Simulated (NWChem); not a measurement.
System: AlNH6O2; SMILES of its parts N.[OH][AlH][OH]

Here is an NWChem input.

```
start job
memory heap 200 mb stack 900 mb global 1100 mb
geometry units angstroms noautosym nocenter noautoz
  Al     0.316575     0.029800    -0.451054
  H      0.491743     0.191580    -2.034891
  O      0.630573     1.423614     0.539155
  H      1.453809     1.911806     0.536695
  O      0.559278    -1.551408     0.229459
  H      1.370860    -2.052910     0.152752
  N     -1.654442     0.026178    -0.012542
  H     -1.830349    -0.857276     0.469685
  H     -2.309336     0.120478    -0.787269
  H     -1.796772     0.797394     0.642329
end
basis spherical
  * library def2-svp
end
dft
  xc b3lyp
  iterations 150
  mulliken
end
task dft energy
esp
  recalculate
  probe 0.07
  range 0.3
  factor 1.0
  spacing 0.02
end
task esp
```

Parts of the log:

```
             Northwest Computational Chemistry Package (NWChem) 7.3.0
             --------------------------------------------------------

                             Geometry "geometry" -> ""
                             -------------------------

 Output coordinates in angstroms (scale by  1.889725989 to convert to a.u.)

  No.       Tag          Charge          X              Y              Z
 ---- ---------------- ---------- -------------- -------------- --------------
    1 Al                  13.0000     0.31657500     0.02980000    -0.45105400
    2 H                    1.0000     0.49174300     0.19158000    -2.03489100
    3 O                    8.0000     0.63057300     1.42361400     0.53915500
    4 H                    1.0000     1.45380900     1.91180600     0.53669500
    5 O                    8.0000     0.55927800    -1.55140800     0.22945900
    6 H                    1.0000     1.37086000    -2.05291000     0.15275200
    7 N                    7.0000    -1.65444200     0.02617800    -0.01254200
    8 H                    1.0000    -1.83034900    -0.85727600     0.46968500
    9 H                    1.0000    -2.30933600     0.12047800    -0.78726900
   10 H                    1.0000    -1.79677200     0.79739400     0.64232900

 Effective nuclear repulsion energy (a.u.)     177.6311493782

                                 NWChem DFT Module
                                 -----------------

 Summary of "ao basis" -> "ao basis" (spherical)
 ------------------------------------------------------------------------------
       Tag                 Description            Shells   Functions and Types
 ---------------- ------------------------------  ------  ---------------------
 Al                         def2-svp                 8       18   4s3p1d
 H                          def2-svp                 3        5   2s1p
 O                          def2-svp                 6       14   3s2p1d
 N                          def2-svp                 6       14   3s2p1d

            General Information
            -------------------
          SCF calculation type: DFT
          Wavefunction type:  closed shell.
          No. of atoms     :    10
          No. of electrons :    42
           Alpha electrons :    21
            Beta electrons :    21
          Charge           :     0
          Spin multiplicity:     1
          Use of symmetry is: off; symmetry adaption is: off
          Maximum number of iterations: 150
          AO basis - number of functions:    90
                     number of shells:    44
          Convergence on energy requested:  1.00D-06
          Convergence on density requested:  1.00D-05
          Convergence on gradient requested:  5.00D-04

              XC Information
              --------------
                         B3LYP Method XC Potential
                     Hartree-Fock (Exact) Exchange  0.200
                        Slater Exchange Functional  0.800 local
                    Becke 1988 Exchange Functional  0.720 non-local
              Lee-Yang-Parr Correlation Functional  0.810
                  VWN I RPA Correlation Functional  0.190 local

             Grid Information
             ----------------
          Grid used for XC integration:  medium
          Radial quadrature: Mura-Knowles
          Angular quadrature: Lebedev.
          Tag              B.-S. Rad. Rad. Pts. Rad. Cut. Ang. Pts.
          ---              ---------- --------- --------- ---------
          Al                  1.25       88           9.0       590
          H                   0.35       45          11.0       434
          O                   0.60       49          10.0       434
          N                   0.65       49          10.0       434
          Grid pruning is: on
          Number of quadrature shells:   505
          Spatial weights used:  Erf1

      Superposition of Atomic Density Guess
      -------------------------------------

 Sum of atomic energies:        -448.41358059

      Non-variational initial energy
      ------------------------------

[...]

                     NWChem Electrostatic Potential Fit Module
                     -----------------------------------------

 Atom parameters

 Number of atoms is                                   10
 Number of basis functions is                         90

 Grid parameters

 Maximum number of grid points is                  41988
 Number of grid points is                          41987
 Grid range                                     0.300000 nm
 Grid spacing                                   0.020000 nm
 Probe radius                                   0.070000 nm
 Atom radius factor                             1.000000

 Atomic radii

    1    0.100000
    7    0.140000
    8    0.136000
   13    0.195000
 FASTESP  F
  using M.O. file = ./job.movecs

    Atom              Coordinates                           Charge

                                                  ESP

    1 Al    0.031658    0.002980   -0.045105    0.909912
    2 H     0.049174    0.019158   -0.203489   -0.361773
    3 O     0.063057    0.142361    0.053916   -0.825447
    4 H     0.145381    0.191181    0.053670    0.382463
    5 O     0.055928   -0.155141    0.022946   -0.827279
    6 H     0.137086   -0.205291    0.015275    0.384050
    7 N    -0.165444    0.002618   -0.001254   -0.394308
    8 H    -0.183035   -0.085728    0.046969    0.260845
    9 H    -0.230934    0.012048   -0.078727    0.211358
   10 H    -0.179677    0.079739    0.064233    0.260177
                                            ------------
                                                0.000000

 Dipole moment                                  1.090801

 Quadrupole moment Qxx                         25.374863
                   Qyy                         -7.989662
                   Qzz                        -17.385202

 RMS deviation kJ/mol                           0.059968

 RRMS %                                        17.778226
```

Level: B3LYP/def2-SVP. Structure relaxed at the PBE0/def2-SVP level. B3LYP is NWChem's, with the RPA form of VWN correlation.
